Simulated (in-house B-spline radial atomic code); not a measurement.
Ionising Am38+ with different functionals

Computed with a B-spline radial code for spherical atoms: four-component Dirac-Coulomb Hamiltonian, Fermi nucleus of rms radius 5.9048 fm, spin-restricted, spherical fractional occupations for the functionals. The ionisation energy is the difference of two self-consistent energies, [Kr] 4d10 4f11 → [Kr] 4d10 4f10, without Breit or QED terms; ε is the level of the shell that loses the electron (mean over j). The electron is taken from both j subshells in proportion to 2j + 1, so the result is a j average, not the step between ground levels.

```csv
method,rung,ΔSCF (eV),-ε(4f) (eV)
AM05,GGA,1723.24,1687.88
PBE,GGA,1723.21,1687.86
PW91,GGA,1723.46,1688.10
RPBE,GGA,1723.17,1687.81
```

Question: How do they compare with the NIST value?

Answer: NIST lists 1650 eV ± 90 (tabulated theory, ground level to ground level). Errors run from +73.17 to +73.46 eV; all lie within about twice that uncertainty, so the table can't rank the methods.

Timing: 4 timed runs behind this took 0.9 to 1.1 s of wall time each, on one thread (processor not recorded).
